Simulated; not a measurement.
trans-Mn(H2O)2(malonaldehydate)2 (C₆H₁₀MnO₆). The state is a sextet with charge 0. Geometry r2SCAN-D4/def2-SVP.

```xyz
23

C    -2.929   -0.592   -0.470
C    -3.191   -1.272    0.725
C    -2.225   -1.509    1.729
C     3.006    0.326    1.036
C     3.356    1.022   -0.142
C     2.462    1.299   -1.184
Mn    0.084   -0.127    0.299
O    -0.647    2.023    0.479
O     0.390   -1.636   -1.380
O    -1.821   -0.090   -0.844
O    -1.017   -1.162    1.718
O     1.879   -0.143    1.336
O     1.231    0.984   -1.245
H    -1.468    1.857   -0.017
H    -0.043    2.355   -0.208
H     0.920   -1.029   -1.924
H    -0.508   -1.517   -1.736
H    -3.787   -0.480   -1.172
H    -4.205   -1.644    0.893
H    -2.576   -2.065    2.627
H     3.821    0.178    1.781
H     4.388    1.365   -0.247
H     2.877    1.856   -2.054
```

Single mean-field runs in def2-TZVP are fitted with def2-universal-jkfit. At HF/STO-3G the charge 0 sextet is spin-contaminated (final ⟨S²⟩ up to 9.09, 8.75 for a pure state). Another isomer (sextet) lies 0.28 eV lower at PBE0-D4/def2-TZVP; other spin states weren't run for this one.

Question: Estimate the α-spin orbital energies around the gap (eV) with HF/STO-3G, PBE-D4/def2-TZVP, r2SCAN-D4/def2-TZVP, B97M-V/def2-TZVP, PBE0-D4/def2-TZVP.

Answer: 
```
orbital  HF/STO-3G  PBE-D4/def2-TZVP  r2SCAN-D4/def2-TZVP  B97M-V/def2-TZVP  PBE0-D4/def2-TZVP
 HOMO−5      -9.85             -6.07                -6.51             -6.64              -8.26
 HOMO−4      -7.40             -5.71                -6.15             -6.30              -7.50
 HOMO−3      -7.37             -5.58                -5.90             -5.93              -7.03
 HOMO−2      -5.73             -5.40                -5.71             -5.73              -6.82
 HOMO−1      -5.42             -4.78                -5.31             -5.50              -6.66
   HOMO      -2.20             -3.94                -4.43             -4.63              -6.04
   LUMO       4.80             -2.39                -2.25             -2.15              -1.45
 LUMO+1       5.02             -2.37                -2.24             -2.15              -1.44
 LUMO+2       8.18             -0.53                 0.00             -0.42               0.34
 LUMO+3       9.16              0.35                 0.91              0.60               1.36
 LUMO+4      10.84              0.85                 1.41              1.03               1.69
 LUMO+5      12.02              0.95                 1.44              1.14               1.80
 β HOMO      -5.42             -5.82                -6.00             -5.99              -6.83
 β LUMO       4.79             -2.72                -2.47             -2.37              -1.65
```

Time and hardware: 5 timed runs behind this (inputs of 23 atoms) took 8.5 to 15 s of wall time each (median 11 s), on one NVIDIA H100 GPU, with 2 threads of AMD EPYC 7R13. Among them: PBE-D4/def2-TZVP single point, 8.6 s; PBE0-D4/def2-TZVP single point, 11 s; r2SCAN-D4/def2-TZVP single point, 13 s; B97M-V/def2-TZVP single point, 15 s. Launch command: `dft run in.yaml --threads 2 --pin off --events-out ev --progress --plain --max-ram 32768MiB --backend cuda --devices 0, --max-vram 18GiB`. The times give a sense of scale, and aren't a controlled comparison. The hosts and some GPUs were shared, and the program was a development build.
